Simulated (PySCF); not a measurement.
Mo(NCMe)(CO)5, C7H3MoNO5 (singlet state).
Bonds: Mo1–N2, Mo1–C8, Mo1–C10, Mo1–C12, Mo1–C14, Mo1–C16, N2–C3, C3–C4, C8–O9, C10–O11, C12–O13, C14–O15, C16–O17. Hydrogens: H5, H6, H7 on C4.

A GFN2-xTB structure with every atom displaced at random (by about 0.03 Å) was refined with PySCF, PBE0-D3(BJ)/def2-SVP geometry optimisation, gas phase, def2 core potentials past Kr. Values at the start:

| coordinate | start |
| --- | --- |
| Mo1–N2 | 2.023 Å |
| Mo1–C8 | 1.987 Å |
| Mo1–C10 | 1.904 Å |
| Mo1–C16 | 1.855 Å |
| N2–C3 | 1.131 Å |
| C3–C4 | 1.460 Å |
| C4–H5 | 1.175 Å |
| C8–O9 | 1.069 Å |
| C10–O11 | 1.121 Å |
| Mo1–C8–O9 | 176.8° |
| Mo1–C10–O11 | 174.9° |
| Mo1–C12–O13 | 174.1° |
| N2–Mo1–C8 | 174.6° |
| N2–Mo1–C10 | 92.3° |
| N2–Mo1–C12 | 88.3° |
| N2–C3–C4 | 171.4° |
| C10–Mo1–C12 | 176.1° |

How do these coordinates change at the PBE0-D3(BJ)/def2-SVP level?

```tsv
coordinate	PBE0-D3(BJ)/def2-SVP (Å or °)	change
Mo1–C16	2.046	+0.191
Mo1–N2	2.168	+0.145
Mo1–C10	2.046	+0.142
C8–O9	1.150	+0.081
C4–H5	1.100	-0.075
N2–C3	1.156	+0.025
C10–O11	1.145	+0.024
C3–C4	1.448	-0.012
Mo1–C8	1.989	+0.002
N2–C3–C4	179.9	+8.5
N2–Mo1–C8	179.9	+5.3
Mo1–C12–O13	178.6	+4.5
Mo1–C10–O11	178.5	+3.6
Mo1–C8–O9	179.9	+3.1
C10–Mo1–C12	179.1	+3.0
N2–Mo1–C12	90.5	+2.2
N2–Mo1–C10	90.4	-1.9
```

The energy falls by 2.315 eV over 9 energy and gradient evaluations, the largest force component goes from 0.2289 to 2.9e-04 Eh/bohr, and the atoms move by 0.117 Å rms after alignment. The bond that changes most is Mo1–C16 (ends: molybdenum bonded to 5 C and N; carbon bonded to Mo and O), which lengthens by 0.191 Å. Bonds longer at the end by more than 0.005 Å: 9 of 16; shorter: 6. Rotational constants go from 627.6, 465.5, 457.7 to 590.9, 432.2, 432.0 MHz.

The run used 228 basis functions and 79 SCF cycles in all. Hardware: 2 threads of an AMD EPYC 9R45, no GPU, shared host with 96 logical CPUs at a one-minute load of 79. Cost: 2.8 min wall, 7.0 min CPU, 1.4 GiB resident at most.

PBE0-D3(BJ)/def2-SVP frequencies: not computed here.
